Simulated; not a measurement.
An input meant for C₂H₈AlP⁺, that is AlMe2(PH2) with one electron fewer (charge 1, doublet).

```yaml
crystal:
  periodic: [false, false, false]
  atoms:
    - {symbol: Al, position_ang: [-0.136806, -0.163614, 0.192219]}
    - {symbol: C, position_ang: [3.554493, 0.036763, 0.378092]}
    - {symbol: H, position_ang: [4.218605, -0.433752, 2.302082]}
    - {symbol: H, position_ang: [4.297053, 1.928522, -0.082501]}
    - {symbol: H, position_ang: [4.481741, -1.333117, -0.893037]}
    - {symbol: C, position_ang: [-2.231014, 2.844990, -0.305963]}
    - {symbol: H, position_ang: [-1.743348, 3.811696, -2.091685]}
    - {symbol: H, position_ang: [-1.865883, 4.235924, 1.209625]}
    - {symbol: H, position_ang: [-4.279495, 2.474180, -0.332653]}
    - {symbol: P, position_ang: [-2.070478, -4.056439, 1.019957]}
    - {symbol: H, position_ang: [-3.897209, -3.830716, -0.956714]}
    - {symbol: H, position_ang: [-0.327679, -5.514399, -0.439441]}
basis:
  gaussian: {orbitals: def2-SVP, final_grid: {core_spheres: 5, valence_spheres: 4, degree: 11}}
total_charge: 1
magnetization: {spin_polarized: true, initial_magnetization: 1}
hamiltonian: {xc: {name: SPW92}}
output: {forces: true}
```

```sh
$ dft run in.yaml --threads 4 --pin off --events-out ev --progress --plain --max-ram 3916MiB
```

Output, abridged:

```
Functional definition: SPW92
1180 factors; their error is unknown
mean field evaluation 1: about -17895.7178 eV, gradient 8.7e1 eV
mean field evaluation 2: about -17498.5280 eV, gradient 1.2e2 eV
mean field evaluation 4: about -17881.7904 eV, gradient 6.5e1 eV
mean field evaluation 8: about -17955.4638 eV, gradient 2.7e0 eV
mean field evaluation 16: about -17956.3486 eV, gradient 3.0e-5 eV
mean field evaluation 32: about -17948.6390 eV, gradient 1.7e1 eV
mean field evaluation 64: about -17954.6019 eV, gradient 4.5e0 eV
mean field evaluation 96: about -17939.8737 eV, gradient 1.9e1 eV
mean field evaluation 128: about -17953.7272 eV, gradient 5.6e0 eV
mean field evaluation 160: about -17954.7136 eV, gradient 3.1e0 eV
mean field -17956.34859679 eV, -659.8836396820 hartree, gradient 7.0e-6 eV, S^2 2.620390; 12 other end points of the search recorded, 0 dependent functions left out
reference -17956.34861987 eV, -659.8836405301 hartree; 24, 23 occupied and 80, 81 virtual orbitals, 1180 factors
Total energy: -17956.34861987 eV, -659.8836405301 hartree
Atom 0 at    -0.136806    -0.163614     0.192219 Å, force     0.098974     0.142648     0.001422 eV/Å
Atom 1 at     3.554493     0.036763     0.378092 Å, force     3.150769     0.070376     0.263139 eV/Å
Atom 2 at     4.218605    -0.433752     2.302082 Å, force    -1.030000     0.661448    -2.696181 eV/Å
Atom 3 at     4.297053     1.928522    -0.082501 Å, force    -1.129642    -2.679104     0.653061 eV/Å
Atom 4 at     4.481741    -1.333117    -0.893037 Å, force    -1.385477     1.926145     1.758704 eV/Å
Atom 5 at    -2.231014     2.844990    -0.305963 Å, force    -1.628593     2.732557    -0.417226 eV/Å
Atom 6 at    -1.743348     3.811696    -2.091685 Å, force    -0.659158    -1.465879     2.515043 eV/Å
Atom 7 at    -1.865883     4.235924     1.209625 Å, force    -0.478861    -2.051430    -2.095200 eV/Å
Atom 8 at    -4.279495     2.474180    -0.332653 Å, force     2.971856     0.468705     0.046001 eV/Å
Atom 9 at    -2.070478    -4.056439     1.019957 Å, force     0.040625    -0.459267    -1.823202 eV/Å
Atom 10 at    -3.897209    -3.830716    -0.956714 Å, force     0.983507    -0.126804     1.038009 eV/Å
Atom 11 at    -0.327679    -5.514399    -0.439441 Å, force    -0.933999     0.780606     0.756430 eV/Å
Dipole moment:     0.376937     0.828069    -0.147820 e Å
```

In this input the coordinates are in bohr but typed as ångström. Self-consistency was reached. The result belongs to that input, not to the species as meant.

The charge 1 doublet is spin-contaminated (final ⟨S²⟩ up to 2.62, 0.75 for a pure state).

Cost: the run behind this (12 atoms in its input) took 3.5 s of wall time on 4 threads of Arm Neoverse V1. The host was shared with other jobs. The program was a development build.
